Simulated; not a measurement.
Values are calculated unless marked as measured or tabulated.
Problem. All-electron atom: Fr25+ in [Kr] 4d10 4f14 5s1 5p1 (not the ground configuration). Level of theory: Dirac Kohn-Sham, Wu-Cohen GGA, spin-unpolarised, spherical densities, finite nucleus; open shells fill j = l - 1/2 first; Fermi nuclear charge, rms radius 5.6951 fm (a radial shooting solver on a logarithmic mesh with Libxc functionals).

Spin-orbit splittings of the eigenvalues, e(l+1/2) - e(l-1/2), with zeta = 2 splitting/(2l+1) and mean radii in bohr:

shell  occ.  splitting (eV)  zeta (eV)  <r> j=l-1/2  <r> j=l+1/2
2p        6            2911       1941      0.05009      0.05964
3p        6           662.2      441.5       0.1504       0.1676
3d       10           138.3      55.33       0.1450       0.1502
4p        6           170.4      113.6       0.3468       0.3807
4d       10               ?          ?       0.3785       0.3887
4f       14           8.213      2.347       0.3785       0.3833
5p        1           50.28      33.52       0.7031       0.7541
5d        0           9.458      3.783       0.7949       0.8089
5f        0           2.356     0.6732       0.8762       0.8817
6p        0           22.42      14.95        1.183        1.247

Estimate the 4d splitting.

Solution. 32.23 eV (zeta = 12.89 eV).

The calculation behind this needed 0.2 s of wall time on one thread (processor not recorded).
